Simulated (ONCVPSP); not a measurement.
# PBE ONCV dataset for I, scalar-relativistic all-electron reference.

ONCVPSP 4.0.1 input, shortened (lines: element, Z, core and valence counts, functional; n l f; lmax; l rc ep ncon nbas qcut; lloc lpopt rc5 dvloc0; l nproj debl; icmod fcfact rcfact), PBE, scalar-relativistic:

```
  I 53.00    9    2        4      upf
    1    0    2.00
    2    0    2.00
    2    1    6.00
    3    0    2.00
    3    1    6.00
    3    2   10.00
    4    0    2.00
    4    1    6.00
    4    2   10.00
    5    0    2.00
    5    1    5.00
    2
    0    1.60    0.00    4    8    3.70
    1    1.65    0.00    4    8    4.00
    2    1.60    0.16    5    8    5.60
    4    5    1.40    0.00
    0    2    1.20
    1    3    0.80
    2    2    2.60
    0    0.00    0.00
```

All-electron outer shells of the reference configuration (PBE, scalar-relativistic, ld1.x):

```json
{"shell": "4p", "level (eV)": "-127.57", "outermost node (bohr)": "0.37", "outermost maximum (bohr)": "0.72"}
{"shell": "4d", "level (eV)": "-50.28", "outermost node (bohr)": "0.35", "outermost maximum (bohr)": "0.78"}
{"shell": "5s", "level (eV)": "-17.41", "outermost node (bohr)": "0.88", "outermost maximum (bohr)": "1.70"}
{"shell": "5p", "level (eV)": "-7.09", "outermost node (bohr)": "0.96", "outermost maximum (bohr)": "2.02"}
```

**Question.** Does the generator finish with these settings?

**Answer.** No. ONCVPSP 4.0.1 stopped with "optimize: ERROR ps0norm > uunorm, code will stop": the continuity conditions at rc already need more norm inside rc than the all-electron wave has, so norm conservation cannot be met. It happened in the d channel.

Timing: the ONCVPSP run behind this lasted 1.4 s of wall time on one thread (processor not recorded).
